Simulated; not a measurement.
Reaction (redistribution): `C[O][Al]([OH])[Cl]` + `C[CH2][Ga]([F])[SH]` → `C[CH2][Al]([OH])[Cl]` + `C[O][Ga]([F])[SH]`

Isolated molecules relaxed with PBE0-D4/def2-TZVP; ΔE leaves out vibrations. CCSD(T)/CBS is the MP2 limit (def2-TZVPP, def2-QZVPP) plus CCSD(T) − MP2 in def2-TZVPP, frozen cores. DFT in def2-TZVPP. B3LYP here is the variant with VWN-RPA as its local correlation; programs differ in this. For Ga outer-core shells are correlated without core-valence functions, which leaves a few kJ/mol of doubt a bond. Scalar relativity is left out up to krypton. Each species was taken in one conformer, which may not be the lowest.

`C[O][Al]([OH])[Cl]`:

Cartesian coordinates in Å:
```
C 0.421 -0.552 1.562
O -0.225 -0.601 0.321
Al -0.278 0.367 -1.034
O -1.227 -0.113 -2.336
Cl 0.822 2.146 -1.099
H 1.041 0.344 1.675
H -0.320 -0.561 2.367
H 1.062 -1.431 1.682
H -1.294 0.401 -3.138
```

`C[CH2][Ga]([F])[SH]`:

Cartesian coordinates in Å:
```
C -0.900 0.102 1.071
C 0.571 -0.154 0.771
Ga 1.032 -0.114 -1.132
F 2.701 -0.365 -1.626
S -0.275 0.217 -2.864
H -1.097 0.066 2.146
H -1.546 -0.643 0.600
H -1.222 1.084 0.716
H 1.213 0.583 1.263
H 0.892 -1.130 1.150
H -1.371 0.354 -2.097
```

`C[CH2][Al]([OH])[Cl]`:

Z-matrix (Å, degrees):
```
C
C 1 1.528
H 1 1.094 2 111.6
H 1 1.093 2 111.7 3 -120.3
H 1 1.093 2 111.7 3 120.3
Al 2 1.941 1 116.1 3 -179.9
H 2 1.097 1 110.6 3 57.8
H 2 1.097 1 110.6 3 -57.6
Cl 6 2.107 2 121.5 1 0.3
O 6 1.690 2 120.3 1 -179.7
H 10 0.956 6 123.5 2 -180.0
```

`C[O][Ga]([F])[SH]`:

Cartesian coordinates in Å:
```
C -1.212 0.124 -1.066
O -0.568 0.328 0.176
Ga 1.055 -0.269 0.519
F 1.863 -1.140 -0.767
S 2.059 0.027 2.419
H -0.591 -0.418 -1.787
H -2.133 -0.445 -0.909
H -1.476 1.094 -1.499
H 1.003 0.698 2.915
```

```
             level  ΔE (kcal/mol)  difference from CCSD(T)/CBS
         revPBE-D4           17.2                         -2.0
          B3LYP-D4           18.7                         -0.5
        r2SCANh-D4           18.4                         -0.8
      CAM-B3LYP-D4           18.7                         -0.5
           ωB97M-V           18.1                         -1.1
           r2SCANh           18.4                         -0.8
RPA@PBE/def2-TZVPP           17.4                         -1.8
     CCSD/def2-SVP           15.2                         -4.0
      HF/CBS(def2)           18.6                         -0.6
     MP2/CBS(def2)           19.7                          0.5
       CCSD(T)/CBS           19.2                            0
```

Largest T1 diagnostic among the species: 0.014.

Leaving LDA and LC-ωPBE aside and taking each functional with its dispersion term where it has one, the values, not all of them listed here, spread over 2.1 kcal/mol, from PBE-D4 to BHLYP-D4. LDA lies +0.8 kcal/mol from PBE without D4. From BLYP to BHLYP (50 % exact exchange), in def2-TZVPP and without D4, ΔE moves by +1.3 kcal/mol. At CCSD(T), def2-SVP lies −4.3 kcal/mol from the extrapolated value and def2-TZVPP −1.4 kcal/mol.

CCSD(T)/CBS has its own doubt, a few kJ/mol and more with outer-core shells, so smaller differences from it don't rank the levels.

Wall-clock times of runs on species here (9 to 11 atoms): revPBE-D4/def2-TZVPP single point (4 runs), 1.5 to 3.3 s each on 2 to 4 threads; PBE0-D4/def2-TZVPP single point (4 runs), 2 to 5.5 s each on 2 to 4 threads; B3LYP-D4/def2-TZVPP single point (4 runs), 3.1 to 8 s each on 2 to 4 threads; CCSD(T)/def2-SVP single point (4 runs), 2.3 to 14 s each on 2 to 4 threads; MP2/def2-QZVPP single point (4 runs), 3.7 to 37 s each on 2 to 4 threads, plus one NVIDIA H100 GPU for one of the runs; PBE0-D4/def2-TZVP vibrational analysis (4 runs), 81 s to 3.8 min each on 2 to 4 threads, plus one NVIDIA H100 GPU for one of the runs. They ran on various AMD EPYC, Arm Neoverse and Intel Xeon processors. The hosts and some GPUs were shared, and the program was a development build.
